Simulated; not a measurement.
CH6O2Si2 can be A, `[SiH3]OC1O[SiH2]1`, or B, `C1O[SiH2]O[SiH2]1`.

Calculated with an electronic-structure code (gas phase, PBE0-D4/def2-TZVP geometries, no zero-point term in ΔE). CCSD(T)/CBS adds triple-zeta CCSD(T) − MP2 to the extrapolated MP2 energy (def2 sets, frozen cores). DFT in def2-TZVPP. B3LYP here is the variant with VWN-RPA as its local correlation; programs differ in this. Each species was taken in one conformer, which may not be the lowest.

(1) Which is lower in electronic energy at CCSD(T)/CBS, and by how much? (Best estimate.)

(2) Give E(B) − E(A) in kJ/mol with CCSD/def2-TZVPP, BLYP-D4, CCSD(T)/def2-TZVPP, PBE-D4, B3LYP, CCSD(T)/def2-SVP, PBE0-D4. (An estimate is asked.)

Largest T1 diagnostic: 0.015.

Results:

(1) Computed: B, by 319.3 kJ/mol.

(2) Computed: CCSD/def2-TZVPP -321.2, BLYP-D4 -290.7, CCSD(T)/def2-TZVPP -314.6, PBE-D4 -284.5, B3LYP -304.4, CCSD(T)/def2-SVP -291.1, PBE0-D4 -306.0. None reverses the order clearly.

The D4 term adds −3.7 kJ/mol with B3LYP and −1.7 kJ/mol with PBE0; it sums over pairs of atoms, weighted by their polarisabilities, and B3LYP, whose exchange is more repulsive, gets the larger term. At CCSD(T), def2-SVP lies +28.2 kJ/mol from the extrapolated value and def2-TZVPP +4.7 kJ/mol.

Wall times of runs on species here (11 atoms): BLYP-D4/def2-TZVPP single point (2 runs), 2.2 to 2.3 s each; PBE0-D4/def2-TZVP vibrational analysis (2 runs), 2.5 to 2.7 min each. They ran on 4 threads of Arm Neoverse V2 (where recorded). Some hosts were shared, and the program was a development build.
